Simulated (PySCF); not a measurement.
C₂H₅O, charge -1, singlet, geometry from GFN2-xTB (a state made from the parent by changing its charge) (in this run its highest filled SCF level lies above zero, so its values depend strongly on the basis, on diffuse functions most of all). Base run: PBE0/6-31G run with PySCF.

Input for PySCF:
```python
from pyscf import gto, scf, dft, solvent

mol = gto.M(
    atom='''
C     1.177104   -0.158289    0.243833
C    -0.390543   -0.309792    0.142636
O    -1.013111    0.620647   -0.508732
H     1.619392   -0.984470    0.808490
H     1.607145   -0.140501   -0.757431
H     1.421474    0.781985    0.737746
H    -0.726418   -0.433990    1.247535
H    -0.536070   -1.379713   -0.285302
''',
    basis='6-31g',
    charge=-1,
    spin=0,
    verbose=4,
)

mf = dft.RKS(mol)
mf.xc = 'pbe0'
mf.kernel()
```

Each row names what was changed in the base input (with any setting that the change needs).

| change | ΔE vs base (kJ/mol) | HOMO-LUMO gap (eV) |
|---|---|---|
| base | 0.00 | 6.71 |
| model = IEF-PCM; solvent = acetonitrile | [?] | [?] |
| model = IEF-PCM; solvent = dimethylsulfoxide | -292.1 | 7.75 |
| model = IEF-PCM; solvent = n-hexane | [?] | [?] |
| model = IEF-PCM; solvent = dimethylsulfoxide; vdw_scale = 1.1 | -312.5 | 8.02 |
| model = IEF-PCM; solvent = dimethylsulfoxide; lebedev_order = 41 | -292.4 | 7.75 |
| model = SS(V)PE; solvent = dimethylsulfoxide | -279.3 | 7.75 |
| model = IEF-PCM; solvent = tetrahydrofuran | [?] | [?] |
| model = C-PCM; solvent = dimethylsulfoxide | -292.4 | 7.75 |
| model = IEF-PCM; solvent = dimethylsulfoxide; vdw_scale = 1.0 | -333.8 | 8.38 |
| model = IEF-PCM; solvent = dichloromethane | -263.0 | 7.62 |
| model = IEF-PCM; solvent = dimethylsulfoxide; lebedev_order = 11 | -288.0 | 7.73 |

### Question
Complete the blanks.

### Answer

- model = IEF-PCM; solvent = acetonitrile, ΔE vs base (kJ/mol): -289.9
- model = IEF-PCM; solvent = acetonitrile, HOMO-LUMO gap (eV): 7.74
- model = IEF-PCM; solvent = n-hexane, ΔE vs base (kJ/mol): -134.9
- model = IEF-PCM; solvent = n-hexane, HOMO-LUMO gap (eV): 7.13
- model = IEF-PCM; solvent = tetrahydrofuran, ΔE vs base (kJ/mol): -255.8
- model = IEF-PCM; solvent = tetrahydrofuran, HOMO-LUMO gap (eV): 7.59

The base is the gas phase, so ΔE is the electrostatic part of solvation at a fixed geometry, without cavity and dispersion terms.

The gas-phase anion may not be bound at this level, which the solvent then changes.
